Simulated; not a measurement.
`BC(=O)N=C` + `[AsH3]` → `B[AsH2]` + `C=NC=O` at 298.15 K and 1 bar (ligand exchange at a B–C bond).

Calculated with an electronic-structure code (gas phase, PBE0-D4/def2-TZVP geometries, no zero-point term in ΔE). CCSD(T)/CBS is the MP2 limit (def2-TZVPP, def2-QZVPP) plus CCSD(T) − MP2 in def2-TZVPP, frozen cores. For As outer-core shells are correlated without core-valence functions, which leaves a few kJ/mol of doubt a bond. Scalar relativity is left out up to krypton. Each species was taken in one conformer, which may not be the lowest. Close contacts that the SMILES don't draw, and that count in the energies: O···B 1.66 Å in `BC(=O)N=C`.

| species | CCSD(T)/CBS energy (Eh) | H − E (kJ/mol) | S (J/(mol·K)) |
| --- | --- | --- | --- |
| `BC(=O)N=C` | -233.10780 | 178.2 | 303.7 |
| `[AsH3]` | -2236.79077 | 67.8 | 222.9 |
| `B[AsH2]` | -2262.17165 | 106.7 | 268.3 |
| `C=NC=O` | -207.73730 | 144.8 | 279.9 |

H − E and S are ideal-gas, rigid-rotor, harmonic terms from PBE0-D4/def2-TZVP, for one conformer and one mirror image of each species. 1 Eh = 2625.50 kJ/mol, R = 8.31446 J/(mol·K).

Task: By hand: ΔE, ΔH, ΔS and ΔG.

Result: ΔE = (-2262.17165) + (-207.73730) − (-233.10780) − (-2236.79077) = -0.01038 Eh = -27.3 kJ/mol. Δ(H − E) = 106.7 + 144.8 − 178.2 − 67.8 = 5.5, so ΔH = -21.8 kJ/mol. ΔS = 268.3 + 279.9 − 303.7 − 222.9 = 21.6 J/(mol·K). ΔG = -21.8 − 298.15 × (21.6)/1000 = -28.2 kJ/mol.

Task: By hand: the equilibrium constant, and the temperature at which ΔG would vanish if ΔH and ΔS stayed fixed.

Result: log₁₀ K = −ΔG/(RT ln 10) = 4.9. ΔH and −TΔS have one sign here, so there is no such temperature.

ΔH outweighs TΔS. A doubt of 5 kJ/mol in ΔE shifts log₁₀ K by 0.9 here. Other conformers and mirror images would add mixing entropy, several J/(mol·K) or more a flexible species. These are equilibria of isolated gas molecules and say nothing of rates. Largest T1 diagnostic: 0.018 (customary marks: 0.02 for closed shells, 0.045 for open ones).

Wall times of runs on species here (4 to 9 atoms): PBE0-D4/def2-TZVPP single point (4 runs), 0.35 to 3 s each; MP2/def2-QZVPP single point (3 runs), 8 to 20 s each; PBE0-D4/def2-TZVP relaxation (4 runs), 1.4 to 45 s each; CCSD(T)/def2-TZVPP single point (4 runs), 0.95 to 89 s each; PBE0-D4/def2-TZVP vibrational analysis (4 runs), 4.7 s to 1.9 min each; CCSD(T)/def2-QZVPP single point, 2.5 min. They ran on 2 threads of Arm Neoverse N1 or Arm Neoverse V2 (where recorded). Some hosts were shared, so the times are rough. The program was a development build.
